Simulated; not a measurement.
Ideal-gas functions of `[F][Ga]1[SiH2][CH]1I` at 298.15 K and 1 bar, from a frequency run at PBE0-D4/def2-TZVP.

Molar mass 258.75 g/mol, point group C1 (symmetry number 1), electronic degeneracy 1, moments of inertia 181.827, 937.99, 1102.612 u Å². Harmonic wavenumbers (cm⁻¹, unscaled): 70, 98, 132, 138, 271, 340, 356, 556, 585, 678, 698, 778, 838, 930, 1068, 2198, 2235, 3033.

Use S(trans) = R[1.5 ln M + 2.5 ln T − 1.1517]; rotational temperatures θ = 24.2544 K / I; S(rot) = R[ln(√π/σ · √(T³/θAθBθC)) + 1.5]; for each mode x = 1.438777 ν̃/T, S = R[x/(eˣ − 1) − ln(1 − e⁻ˣ)] and H = RT x/(eˣ − 1); 1 cm⁻¹ = 0.0119627 kJ/mol; R = 8.31446 J/(mol·K).

Question: By hand: the entropy, in J/(mol·K).

Answer: Translation 178.1. Rotation: θ = 0.1334, 0.0259, 0.022 K, giving 127.7. Vibration, mode by mode: 17.38, 14.62, 12.20, 11.85, 6.65, 5.07, 4.77, 2.23, 1.99, 1.39, 1.29, 0.95, 0.75, 0.52, 0.30, 0.00, 0.00, 0.00, in all 82.0. Electronic 0.0. Sum 387.8 J/(mol·K).

Question: By hand: H − E and G − E in kJ/mol, counted from the electronic energy.

Answer: Zero-point energy ½ × 15002 × 0.0119627 = 89.7; thermal vibration 12.8; translation, rotation and pV give 4 RT = 9.9. H − E = 112.4 kJ/mol, and G − E = 112.4 − 298.15 × 387.8/1000 = -3.2 kJ/mol.

Vibration gives 21 % of the entropy, 56.0 J/(mol·K) of it from the modes under 150 cm⁻¹: soft modes count most, and the harmonic formula is weakest for them. The sum counts one conformer and one mirror image; others add a mixing term.

Wall-clock times of runs on this molecule (8 atoms): PBE0-D4/def2-TZVP relaxation, 54 s; PBE0-D4/def2-TZVP vibrational analysis, 3.5 min. They ran on 4 threads (processor not recorded). The program was a development build.
